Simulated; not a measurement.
Reactions of `[CH3][GeH2][B](O)O`.

Isolated molecules relaxed with PBE0-D4/def2-TZVP; ΔE leaves out vibrations. CCSD(T)/CBS is the MP2 limit (def2-TZVPP, def2-QZVPP) plus CCSD(T) − MP2 in def2-TZVPP, frozen cores. This one scheme is used for every species. DFT in def2-TZVPP. B3LYP here is the variant with VWN-RPA as its local correlation; programs differ in this. For Ge outer-core shells are correlated without core-valence functions, which leaves a few kJ/mol of doubt a bond. Scalar relativity is left out up to krypton. One conformer a species, not always the lowest.

```csv
reaction,CCSD(T)/CBS(def2) (eV)
`[CH3][GeH2][B](O)O` + `CCS` → `[CH3][GeH2][SH]` + `CCB(O)O`,-1.20
`[CH3][GeH2][B](O)O` + silanol → `OB(O)O[SiH3]` + `[CH3][GeH3]`,?
`[CH3][GeH2][B](O)O` + `[OH][GeH3]` → `OB(O)[O][GeH3]` + `[CH3][GeH3]`,-1.57
`[CH3][GeH2][B](O)O` + H₂S → `OB(O)S` + `[CH3][GeH3]`,-0.73
`[CH3][GeH2][B](O)O` + `BOCF` → `OB(O)CF` + `B[O][GeH2][CH3]`,-0.88
`[CH3][GeH2][B](O)O` + `CC(C)Cl` → `[CH3][GeH2][Cl]` + `CC(C)B(O)O`,?
`[CH3][GeH2][B](O)O` + HCl → `[CH3][GeH2][Cl]` + `OBO`,-1.03
```

Fill in the missing values. (Best estimate.)

The calculation gave: `[CH3][GeH2][B](O)O` + silanol → `OB(O)O[SiH3]` + `[CH3][GeH3]`: -1.51 eV; `[CH3][GeH2][B](O)O` + `CC(C)Cl` → `[CH3][GeH2][Cl]` + `CC(C)B(O)O`: -1.43 eV.

Largest T1 diagnostic: 0.013, for `BOCF`.

Wall times of runs on species here (2 to 15 atoms): PBE0-D4/def2-TZVPP single point (19 runs), 0.2 to 4.9 s each on 2 to 4 threads, plus one NVIDIA H100 GPU for one of the runs; PBE0-D4/def2-TZVP vibrational analysis (16 runs), 1.5 s to 4.5 min each on 2 to 4 threads. They ran on various AMD EPYC, Arm Neoverse and Intel Xeon processors (where recorded). Some hosts and some GPUs were shared, and the program was a development build.
